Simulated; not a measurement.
Values are calculated unless marked as measured or tabulated.
The titanium ion Ti+, configuration [Ar] 3d2 4s1. Code: a radial shooting solver on a logarithmic mesh with Libxc functionals. Model: scalar-relativistic Kohn-Sham, TASK exchange with Perdew-Wang LDA correlation, spin-polarised, spherical densities, finite nucleus; open shells are filled with parallel spins first; meta-GGA in the generalised Kohn-Sham scheme; Fermi nuclear charge, rms radius 3.5921 fm.

Normalised radial functions P(r) = r R(r), r in bohr:

| r | 3s up | 3p up | 4s up |
|---|---|---|---|
| 0.003913 | 0.0819 | 0.0019 | 0.0265 |
| 0.004447 | 0.0918 | 0.0024 | 0.0297 |
| 0.005095 | 0.1034 | 0.0031 | 0.0335 |
| 0.005837 | 0.1163 | 0.0040 | 0.0377 |
| 0.006634 | 0.1296 | 0.0051 | 0.0420 |
| 0.007601 | 0.1449 | 0.0066 | 0.0469 |
| 0.008708 | 0.1615 | 0.0085 | 0.0523 |
| 0.009897 | 0.1783 | 0.0108 | 0.0577 |
| 0.01134 | 0.1971 | 0.0138 | 0.0638 |
| 0.01289 | 0.2155 | 0.0175 | 0.0698 |
| 0.01476 | 0.2356 | 0.0224 | 0.0763 |
| 0.01692 | 0.2557 | 0.0286 | 0.0828 |
| 0.01923 | 0.2740 | 0.0360 | 0.0887 |
| 0.02203 | 0.2920 | 0.0457 | 0.0945 |
| 0.02524 | 0.3074 | 0.0577 | 0.0995 |
| 0.02868 | 0.3182 | 0.0717 | 0.1030 |
| 0.03286 | 0.3243 | 0.0897 | 0.1049 |
| 0.03765 | 0.3231 | 0.1116 | 0.1045 |
| 0.04279 | 0.3133 | 0.1361 | 0.1012 |
| 0.04902 | 0.2917 | 0.1667 | 0.0941 |
| 0.05616 | 0.2564 | 0.2023 | 0.0826 |
| 0.06383 | 0.2093 | 0.2402 | 0.0673 |
| 0.07313 | 0.1434 | 0.2847 | 0.0458 |
| 0.08378 | 0.0611 | 0.3325 | 0.0189 |
| 0.09523 | -0.0303 | 0.3790 | -0.0108 |
| 0.1091 | -0.1391 | 0.4276 | -0.0461 |
| 0.125 | -0.2544 | 0.4716 | -0.0834 |
| 0.1421 | -0.3612 | 0.5043 | -0.1178 |
| 0.1628 | -0.4626 | 0.5242 | -0.1501 |
| 0.185 | -0.5354 | 0.5231 | -0.1728 |
| 0.2119 | -0.5758 | 0.4944 | -0.1844 |
| 0.2428 | -0.5655 | 0.4315 | -0.1787 |
| 0.276 | -0.5006 | 0.3374 | -0.1548 |
| 0.3162 | -0.3690 | 0.1998 | -0.1084 |
| 0.3622 | -0.1770 | 0.0276 | -0.0423 |
| 0.4117 | 0.0470 | -0.1582 | 0.0332 |
| 0.4717 | 0.3132 | -0.3704 | 0.1204 |
| 0.5404 | 0.5835 | -0.5832 | 0.2044 |
| 0.6142 | 0.8108 | -0.7639 | 0.2678 |
| 0.7036 | 0.9928 | -0.9144 | 0.3053 |
| 0.8061 | 1.0923 | -1.0066 | 0.3019 |
| 0.9162 | 1.1019 | -1.0314 | 0.2559 |
| 1.05 | 1.0288 | -0.9921 | 0.1627 |
| 1.203 | 0.8899 | -0.8952 | 0.0330 |
| 1.367 | 0.7247 | -0.7670 | -0.1083 |
| 1.566 | 0.5409 | -0.6115 | -0.2615 |
| 1.794 | 0.3723 | -0.4560 | -0.4030 |
| 2.039 | 0.2417 | -0.3244 | -0.5156 |
| 2.336 | 0.1398 | -0.2105 | -0.6019 |
| 2.655 | 0.0771 | -0.1314 | -0.6398 |
| 3.042 | 0.0378 | -0.0746 | -0.6278 |
| 3.485 | 0.0168 | -0.0391 | -0.5656 |
| 3.961 | 0.0071 | -0.0196 | -0.4728 |
| 4.538 | 0.0025 | -0.0084 | -0.3563 |
| 5.199 | 0.0008 | -0.0032 | -0.2423 |
| 5.909 | 0.0002 | -0.0011 | -0.1523 |
| 6.77 | 0.0000 | -0.0003 | -0.0830 |
| 7.756 | 0.0000 | -0.0001 | -0.0399 |
| 8.815 | 0.0000 | 0.0000 | -0.0176 |
| 10.1 | 0.0000 | 0.0000 | -0.0063 |

3s up: eigenvalue -74.232 eV, 2 radial nodes at r = 0.0914, 0.401 bohr, <r> = 1.01 bohr, 90 % of the charge inside 1.52 bohr. 3p up: eigenvalue -49.254 eV, 1 radial node at r = 0.369 bohr, <r> = 1.09 bohr, 90 % of the charge inside 1.68 bohr. 4s up: eigenvalue -11.488 eV, 3 radial nodes at r = 0.0911, 0.390, 1.24 bohr, <r> = 3.12 bohr, 90 % of the charge inside 4.56 bohr.

Empty levels of this run are not shown, since the potential may be unsettled where no density lies.

Run time: the calculation behind this took 0.2 s of wall time on one thread (processor not recorded).
